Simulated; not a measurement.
Reactions of `C[Si](F)(F)[GeH3]`.

Isolated molecules relaxed with PBE0-D4/def2-TZVP; ΔE leaves out vibrations. CCSD(T)/CBS is the MP2 limit (def2-TZVPP, def2-QZVPP) plus CCSD(T) − MP2 in def2-TZVPP, frozen cores. This one scheme is used for every species, atoms too. DFT in def2-TZVPP. No spin–orbit coupling; open shells (•) take unrestricted orbitals. Spin–orbit coupling would lower the free atoms: a little for C, F, Si; clearly for Ge. Elements past krypton have def2 core potentials. Bonds to Ga, Ge, Sn are less sure, by a few kJ/mol each and by 10 to 20 or more in all where they break to atoms, as the def2 sets lack core-valence functions. Scalar relativity is left out up to krypton. Each species was taken in one conformer, which may not be the lowest. Close contacts that the SMILES don't draw, and that count in the energies: Al···F 1.96 Å in `FC[S][AlH][F]`.

```tsv
reaction	HF/CBS(def2) (kJ/mol)	PBE0-D4 (kJ/mol)	CCSD/CBS(def2) (kJ/mol)	ωB97X-V (kJ/mol)
`C[Si](F)(F)[GeH3]` + `FC[S][AlH][F]` → `F[Si](F)(F)[GeH3]` + `[CH3][AlH][S]CF`	45	50	56	57
`C[Si](F)(F)[GeH3]` → C• + 2 F• + Ge• + 6 H• + Si•	2962	3878	3889	3933
`C[Si](F)(F)[GeH3]` + `CC[O][SnH3]` → `CCO[Si](C)(F)F` + `[GeH3][SnH3]`	-170	-153	-156	-150
`C[Si](F)(F)[GeH3]` + `O=C(S)N[SiH3]` → `O=C(S)[NH][GeH3]` + `C[Si](F)(F)[SiH3]`	43	40	46	40
`C[Si](F)(F)[GeH3]` + `O=C=N[Si](F)(Cl)Cl` → `F[Si](Cl)(Cl)[GeH3]` + `C[Si](F)(F)N=C=O`	-24	-22	-23	-22
`C[Si](F)(F)[GeH3]` + `[F][Ga]([F])[SH]` → `C[S][Ga]([F])[F]` + `F[SiH](F)[GeH3]`	69	74	73	73
`C[Si](F)(F)[GeH3]` + `ClBCl` → `Cl[B](Cl)[GeH3]` + `C[SiH](F)F`	14	17	11	15
`C[Si](F)(F)[GeH3]` → `F[CH2][GeH]([F])[SiH3]`	352	344	360	341
`C[Si](F)(F)[GeH3]` + H₂O → `C[Si](O)(F)F` + GeH₄	-149	-109	-120	-121
`C[Si](F)(F)[GeH3]` → `C[SiH](F)F` + `[GeH2]`	133	188	168	181
```

**Question.** Give the CCSD(T)/CBS values in the same order. (An estimate is asked.)

**Answer.** The calculation gave: 58, 3935, -152, 45, -22, 72, 10, 358, -117, 174 kJ/mol.

Largest T1 diagnostic: 0.015, for `O=C(S)N[SiH3]`.

Wall-clock times of runs on species here (3 to 15 atoms): PBE0-D4/def2-TZVPP single point (24 runs), 0.2 to 6 s each on 2 to 4 threads, plus one NVIDIA H100 GPU for one of the runs; PBE0-D4/def2-TZVP vibrational analysis (19 runs), 0.8 s to 3.6 min each on 2 to 4 threads. They ran on various AMD EPYC, Arm Neoverse and Intel Xeon processors (where recorded). Some hosts and some GPUs were shared with other jobs. The program was a development build.
